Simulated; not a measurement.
A set of 12 reactions (redistribution), with CCSD(T)/CBS values in kJ/mol:

| reaction | ΔE |
| --- | --- |
| `[F][Zn][CH2]BCl` + `N[SiH3]` → `NBCl` + `[F][Zn][CH2][SiH3]` | -60.2 |
| `C[SiH](C)[NH][AlH2]` + `F[SiH2][SiH2]F` → `C[SiH](C)[SiH2]F` + `F[SiH2][NH][AlH2]` | -28.4 |
| `C[SiH2]O` + `CBNC=[Se]` → `CBN[SiH2]C` + `OC=[Se]` | 80.2 |
| `[CH3][GeH2][SiH2]Cl` + `OCB(F)Br` → `OCB(F)[SiH2]Cl` + `[CH3][GeH2][Br]` | 38.5 |
| `C[SiH2][O][GeH3]` + `BS[SiH2]C` → `BS[SiH2][SiH2]C` + `C[O][GeH3]` | 208.6 |
| `[OH][GeH2][NH][SiH](O)Cl` + `O[Si]([SiH3])(Cl)Cl` → `O[SiH](Cl)[Si](O)(Cl)Cl` + `[OH][GeH2][NH][SiH3]` | 45.6 |
| `C[SiH2][SiH2]Cl` + `C[CH2][Zn][F]` → `C[SiH2][SiH](C)Cl` + `[CH3][Zn][F]` | -67.6 |
| `N[SiH2][SiH](O)F` + `CO[SiH2]O[SiH3]` → `CO[SiH2]O[SiH](O)F` + `N[SiH2][SiH3]` | -54.6 |
| `OB(S)[SiH2]Cl` + `N[SiH2][SiH2][SiH3]` → `OB(S)[SiH2][SiH3]` + `N[SiH2][SiH2]Cl` | -2.9 |
| `CO[Si](C)(N)Cl` + `[F][Al]([F])[Br]` → `C[Si](N)(F)Cl` + `C[O][Al]([F])[Br]` | 6.2 |
| `O[SiH2]I` + `C=C[SiH](F)[SiH2]F` → `C=C[SiH2]I` + `O[SiH](F)[SiH2]F` | -12.7 |
| `S[SiH]1C=C1` + `[OH][InH][Cl]` → `C1=C[SiH2]1` + `[OH][In]([SH])[Cl]` | -18.8 |

Program: an electronic-structure code. Geometries: PBE0-D4/def2-TZVP. ΔE: electronic, gas phase. CCSD(T)/CBS is the MP2 limit (def2-TZVPP, def2-QZVPP) plus CCSD(T) − MP2 in def2-TZVPP, frozen cores. This one scheme is used for every species. Functionals use def2-TZVPP. Elements past krypton have def2 core potentials. For Br, Ge, I, In, Se outer-core shells are correlated without core-valence functions, which leaves a few kJ/mol of doubt a bond. Scalar relativity is left out up to krypton. Each species was taken in one conformer, which may not be the lowest.

(1) Give the mean, mean absolute and largest difference (level minus CCSD(T)/CBS, kJ/mol) for: PBE-D4, r2SCAN-D4, PBE0-D4, ωB97X-V, B2PLYP, PBE, PBE0, HF/def2-TZVPP, MP2/def2-TZVPP, CCSD/def2-TZVPP, CCSD(T)/def2-TZVPP, HF/def2-QZVPP, MP2/def2-QZVPP, MP2/CBS(def2). (An estimate is asked.)

The largest T1 diagnostic in the set is 0.017, for `CBNC=[Se]` (customary mark 0.02).

CCSD(T)/CBS is a level of theory with its own doubt, and the functionals carry their triple-zeta basis error, so these figures describe this set and don't rank the functionals.

## Answers

(1) Computed: 
```tsv
level	mean	mean absolute	largest
PBE-D4	-2.8	5.9	-31.3
r2SCAN-D4	-0.7	2.8	-6.6
PBE0-D4	-1.9	3.5	-19.8
ωB97X-V	-1.3	3.3	-8.6
B2PLYP	-0.1	2.1	-5.0
PBE	-2.6	5.9	-28.5
PBE0	-1.6	3.5	-17.1
HF/def2-TZVPP	0.6	7.3	-22.0
MP2/def2-TZVPP	1.0	1.8	10.0
CCSD/def2-TZVPP	-0.1	1.3	-4.3
CCSD(T)/def2-TZVPP	-0.4	1.1	-2.5
HF/def2-QZVPP	0.9	7.5	-21.9
MP2/def2-QZVPP	1.3	2.4	12.3
MP2/CBS(def2)	1.4	2.7	12.5
```

Wall times of runs on species here (4 to 15 atoms): PBE-D4/def2-TZVPP single point (48 runs), 0.65 to 12 s each on 2 to 4 threads, plus one NVIDIA H100 GPU for 6 of the runs; wB97X-V/def2-TZVPP single point (48 runs), 1.8 to 19 s each on 2 to 4 threads, plus one NVIDIA H100 GPU for 6 of the runs; CCSD(T)/def2-QZVPP single point (6 runs), 9 to 49 s each on 2 to 4 threads, plus one NVIDIA H100 GPU for 5 of the runs; PBE0-D4/def2-TZVP vibrational analysis (28 runs), 15 s to 7.8 min each on 2 to 4 threads. They ran on various AMD EPYC, Arm Neoverse and Intel Xeon processors (where recorded). Some hosts and some GPUs were shared, so the times are rough. The program was a development build.
